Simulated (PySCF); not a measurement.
Atom-mapped SMILES (the numbers label the heavy atoms): `[NH2:1][c:2]1[cH:3][cH:4][cH:5][c:6]([F:7])[cH:8]1`. Each H is labelled by its parent atom.

How the numbers were obtained: structure optimised with GFN2-xTB, shielding tensors at PBE0/pcSseg-1 (GIAO), in PySCF 2.14.0 with density-fitted response routines (a single conformation, isolated molecule, non-relativistic Hamiltonian, averaged over atoms made equivalent by symmetry, fast rotation or ring inversion).

**Question.** List the cross peaks expected in HSQC, COSY and HMBC spectra.

**Answer.** 

HSQC (one-bond C–H):
```csv
δH,δC
7.35 (H(C4)),136.5 (C4)
6.55 (H(C5)),108.9 (C5)
6.42 (H(C3)),111.8 (C3)
6.40 (H(C8)),103.8 (C8)
```

COSY cross peaks (H two or three bonds apart, from the bond graph; peaks can be absent where the dihedral angle is near 90°):
```csv
δH,δH
7.35 (H(C4)),6.55 (H(C5))
7.35 (H(C4)),6.42 (H(C3))
```

HMBC (two and three bonds, from the bond graph):
```csv
δH,δC
7.35 (H(C4)),"174.6 (C6), 153.8 (C2), 111.8 (C3), 108.9 (C5)"
6.55 (H(C5)),"174.6 (C6), 136.5 (C4), 111.8 (C3), 103.8 (C8)"
6.42 (H(C3)),"153.8 (C2), 136.5 (C4), 108.9 (C5), 103.8 (C8)"
6.40 (H(C8)),"174.6 (C6), 153.8 (C2), 111.8 (C3), 108.9 (C5)"
```

Referencing at the same level of theory: ¹H (σ = 31.72 ppm), ¹³C (σ = 186.93 ppm) vs TMS.

Exchangeable OH/NH protons stand at their gas-phase positions; hydrogen bonding in a real sample shifts them, mostly to higher δ. Shifts are as computed. Against solution values, carbons near 30 ppm lie about +3 ppm off and those near 130 ppm about +5 ppm. Of 1211 compounds with measured shifts, 218 miss one by over three times the rms of a fit or turn the order of signals round; such compounds aren't used in these exercises.

Run time: the PBE0/pcSseg-1 NMR shielding run behind this (14 atoms in its input) took 20 s (wall time) on one thread (processor not recorded).
